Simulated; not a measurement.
Reactions of `OCSC[SiH3]`.

Gas-phase electronic energies from the program, PBE0-D4/def2-TZVP geometries. CCSD(T)/CBS is the MP2 limit (def2-TZVPP, def2-QZVPP) plus CCSD(T) − MP2 in def2-TZVPP, frozen cores. This one scheme is used for every species, atoms too. Double bonds are as drawn, so ΔE can hold a change between cis and trans. Functionals use def2-TZVPP. Open shells (•) are unrestricted, without spin–orbit coupling. Spin–orbit coupling would lower the free atoms: a little for C, O, S, Si. Each species was taken in one conformer, which may not be the lowest.

```
                                                           reaction  ωB97X-V (eV)
             `OCSC[SiH3]` + `N[SiH2]F` → `N[SiH](F)C[SiH3]` + `OCS`         -0.50
                                        `OCSC[SiH3]` → `[SiH3]OCCS`         -0.94
            `OCSC[SiH3]` + `NC(O)(F)F` → `OC(F)(F)N[SiH3]` + `CSCO`         -0.56
            `OCSC[SiH3]` + `C=C(S)Cl` → `OC/C=C(/S)Cl` + `[SiH3]CS`          0.05
          `OCSC[SiH3]` + `C=C[SiH2]N` → `C=C[SiH2]N[SiH3]` + `CSCO`         -0.64
`OCSC[SiH3]` + `N[SiH2][SiH2]Cl` → `[SiH3]N[SiH2][SiH2]Cl` + `CSCO`         -0.61
                         `OCSC[SiH3]` → 2 C• + 8 H• + O• + S• + Si•         46.92
                        `OCSC[SiH3]` + CH₃NH₂ → `CN[SiH3]` + `CSCO`         -0.53
                            `OCSC[SiH3]` + H₂S → `[SiH3]CSCS` + H₂O         -0.14
                  `OCSC[SiH3]` + `N=CCF` → `FC/C=N\[SiH3]` + `CSCO`         -0.33
```

Give the CCSD(T)/CBS values in the same order. (An estimate is asked.)

Computed: -0.50, -0.94, -0.54, 0.05, -0.65, -0.61, 46.77, -0.51, -0.26, -0.30 eV.

Largest T1 diagnostic: 0.013, for `FC/C=N\[SiH3]`.

Wall-clock times of runs on species here (3 to 14 atoms): PBE0-D4/def2-TZVPP single point (22 runs), 0.2 to 10 s each; wB97X-V/def2-TZVPP single point (22 runs), 0.45 to 18 s each; PBE0-D4/def2-TZVP relaxation (22 runs), 0.6 s to 1.7 min each; CCSD(T)/def2-TZVPP single point (22 runs), 0.3 s to 11 min each. They ran on 2 to 4 threads of various AMD EPYC, Arm Neoverse and Intel Xeon processors (where recorded). Some hosts were shared with other jobs. The program was a development build.
